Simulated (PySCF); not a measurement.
CH6Si3 (charge 0, multiplicity 1)

Method: PySCF with PBE0-D3(BJ)/def2-TZVP. In this run the bonds changed from the drawn structure [SiH3][Si]1=C[SiH2]1.

```json
{
  "HOMO": "-6.95 eV",
  "dipole_moment": "0.44 D",
  "LUMO": "-2.20 eV",
  "HOMO–LUMO gap": "4.75 eV",
  "total_energy": "-909.7451 Ha",
  "cost": "roughly 70 core-seconds"
}
```

Bonds (Å): Si1–Si4 2.410, Si1–H5 1.486, Si1–H6 1.494, Si1–H7 1.486, Si2–C3 1.706, Si2–Si4 2.589, C3–Si4 1.828, C3–H8 1.081, Si4–H9 1.490, Si4–H10 1.490. Angles (°): Si4–Si1–H5 116.3, Si4–Si1–H6 97.9, Si4–Si1–H7 116.2, H5–Si1–H6 107.6, H5–Si1–H7 109.9, H6–Si1–H7 107.6, C3–Si2–Si4 44.7, Si2–C3–Si4 94.2, Si2–C3–H8 140.9, Si4–C3–H8 124.9, Si1–Si4–Si2 70.4, Si1–Si4–C3 111.5, Si1–Si4–H9 100.5, Si1–Si4–H10 100.4, Si2–Si4–C3 41.1, Si2–Si4–H9 125.5, Si2–Si4–H10 125.4, C3–Si4–H9 116.5, C3–Si4–H10 116.5, H9–Si4–H10 109.1.
Charge 0, spin multiplicity 1.
